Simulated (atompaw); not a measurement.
# Logarithmic derivatives: Am (Z = 95), PAW (atompaw)

```
Element                 : americium
Generator               : atompaw 4.2.0.5
Type                    : PAW
Functional              : PBE
Relativity              : scalar-relativistic
Frozen core             : [Xe] 4f14
Valence charge          : 27
Reference configuration : 5d10 5f7 6s2 6p6 6d0 7s1 7p0 (charge +1)
Partial waves           : 6s (bound); 7s (bound); 6p (bound); 7p (bound, empty); 5d (bound); 6d (bound, empty); 5f (bound); 5f channel at 0.3 Ry
Local potential         : troulliermartins scheme with l = 4 at -0.5 Ry, radius 1.80 bohr
Core correction         : smooth core density matched at 2.10 bohr
Augmentation charge     : besselshape compensation charge, radius 2.30 bohr; PAW radius 2.50 bohr; waves and projectors: bloechl
```

The phase is arctan(r·u′/u) with u = r·R(r), unwrapped; energies in Ry, scanned from -11 to 5 Ry. A pole is an energy at which the radial function vanishes at the test radius. The pseudo phase is shifted by a multiple of π to meet the all-electron one at the reference energy, and phase errors are pseudo minus all-electron; the curves can meet again beyond the range given. Levels narrower than the energy grid can be missing from the lists of poles.

**Question.** For each channel, where are the poles, and over which energies does the pseudopotential scatter like the atom?

**Answer.**

| channel | radius (bohr) | reference energy (Ry) | poles, all-electron | poles, pseudo | unbroken range about the reference energy with phases within 0.05 rad | phase error 1 Ry above the reference energy (rad) |
| --- | --- | --- | --- | --- | --- | --- |
| s | 2.51 | -0.66 | -4.00, 4.57 | -5.35, -3.99 | -4.3 to 0.4 | +0.042 |
| p | 2.51 | -0.37 | -1.49 | -1.49, -0.02 | below -0.1 | -3.130 |
| d | 2.51 | -0.49 | -8.62, 1.55 | -8.62, 1.58 | below 4.4 | +0.002 |
| f | 2.51 | -0.65 | -0.43 | -0.43 | the whole range | +0.000 |

Note: ghost states, extra bound levels that the all-electron valence spectrum of the same l lacks: s at -73.8 eV, p at -0.45 eV. A true bound ghost makes a file unfit for plane-wave use.

Phases in the d channel:

```csv
E (Ry),all-electron,pseudo
-11.00,1.445,1.445
-10.52,1.442,1.442
-10.04,1.438,1.438
-9.56,1.434,1.434
-9.08,1.429,1.430
-8.60,-1.690,-1.690
-8.12,-1.718,-1.718
-7.64,-1.724,-1.724
-7.16,-1.730,-1.730
-6.68,-1.737,-1.737
-6.20,-1.745,-1.744
-5.72,-1.754,-1.753
-5.24,-1.764,-1.764
-4.76,-1.776,-1.776
-4.28,-1.791,-1.790
-3.80,-1.809,-1.809
-3.32,-1.833,-1.833
-2.84,-1.866,-1.865
-2.36,-1.913,-1.912
-1.88,-1.989,-1.989
-1.40,-2.135,-2.134
-0.92,-2.497,-2.497
-0.44,-3.483,-3.483
0.04,-4.247,-4.246
0.52,-4.510,-4.508
1.00,-4.631,-4.628
1.48,-4.703,-4.700
1.96,-4.756,-4.752
2.44,-4.802,-4.795
2.92,-4.847,-4.837
3.40,-4.897,-4.882
3.88,-4.963,-4.938
4.36,-5.062,-5.015
4.84,-5.246,-5.142
```

The phases are scanned on a grid, which can step over a narrow ghost, so a range of agreement may be shorter than given.

The atompaw run behind this needed 11 s on one thread (processor not recorded).
